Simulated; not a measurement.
Values are calculated unless marked as measured or tabulated.
All-electron atom: Bk4+ in [Rn] 5f7 (the NIST ground configuration). Level of theory: non-relativistic Kohn-Sham, exchange-only B88, spin-polarised, spherical densities, point nucleus; open shells are filled with parallel spins first (spin-orbit coupling, left out, can overturn this in heavy ions); relativity is left out, which matters for an element this heavy (a radial shooting solver on a logarithmic mesh with Libxc functionals).

Normalised radial functions P(r) = r R(r), r in bohr:

r	5d down	6p up	5f down
0.000805	0.0000	0.0006	0.0000
0.001082	0.0000	0.0011	0.0000
0.001444	0.0000	0.0019	0.0000
0.001941	0.0001	0.0034	0.0000
0.002589	0.0002	0.0059	0.0000
0.00348	0.0005	0.0102	0.0000
0.004679	0.0013	0.0173	0.0000
0.006241	0.0029	0.0285	0.0000
0.008391	0.0066	0.0462	0.0001
0.01128	0.0146	0.0721	0.0003
0.01505	0.0306	0.1053	0.0007
0.02023	0.0631	0.1436	0.0022
0.0272	0.1227	0.1735	0.0060
0.03628	0.2177	0.1713	0.0156
0.04877	0.3529	0.1071	0.0389
0.06505	0.4868	-0.0262	0.0872
0.08746	0.5326	-0.1871	0.1799
0.1176	0.3496	-0.2426	0.3234
0.1568	-0.0973	-0.0800	0.4811
0.2108	-0.6157	0.2267	0.5643
0.2835	-0.7194	0.3336	0.4299
0.3781	-0.1404	0.0176	0.0281
0.5083	0.7989	-0.4348	-0.5365
0.6834	1.3215	-0.4076	-0.9681
0.9115	1.1160	0.1839	-1.0503
1.226	0.5768	0.8015	-0.8353
1.635	0.1924	0.9171	-0.5230
2.198	0.0361	0.5980	-0.2467
2.955	0.0034	0.2318	-0.0825
3.941	0.0001	0.0520	-0.0183
5.298	0.0000	0.0053	-0.0021

5d down: eigenvalue -168.33 eV, 2 radial nodes at r = 0.149, 0.396 bohr, <r> = 0.785 bohr, 90 % of the charge inside 1.14 bohr. 6p up: eigenvalue -60.891 eV, 4 radial nodes at r = 0.0620, 0.170, 0.382, 0.845 bohr, <r> = 1.65 bohr, 90 % of the charge inside 2.34 bohr. 5f down (empty): eigenvalue -51.468 eV, 1 radial node at r = 0.384 bohr, <r> = 1.05 bohr, 90 % of the charge inside 1.64 bohr.

The calculation behind this took 0.28 s on one thread (processor not recorded).
